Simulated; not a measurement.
Spin states of hydrogen iodide, started from a rough parent molecule geometry. Each multiplicity (1, 3) was relaxed separately from this start (or a copy with other small noise):

```xyz
2

I      0.7589     0.0054    -0.0236
H     -0.7589    -0.0054     0.0236
```

Charge 0. Energies are electronic, without zero-point terms. Runs at multiplicity 5 are not shown (unconverged, doubtful or too high), so this orders the listed states alone. The multiplicity alone is fixed; the spatial state is the one that the search reached.

Results with B3LYP (VWN5)/def2-TZVP with def2 ECPs (unrestricted):

```json
[
 {"state": "singlet", "ΔE (kcal/mol)": "0.0", "<S²>": "0.00", "point group": "C∞v", "bonding": "same bonds", "Hessian": "minimum"},
 {"state": "triplet", "ΔE (kcal/mol)": "78.0", "<S²>": "2.00", "point group": "C∞v", "bonding": "complex of I + H (closest contact I···H 3.3 Å), [H].[I]", "Hessian": "minimum of the loosely bound pieces"}
]
```

- singlet: Distances (Å): I1–H2 1.616.
- triplet: Shortest distance (Å): I1···H2 3.30.

Spin–orbit coupling is left out, which matters for heavy atoms.
triplet: Which piece holds the spin is not read from the run.
triplet: Distances between the pieces and their soft modes are only loosely converged.
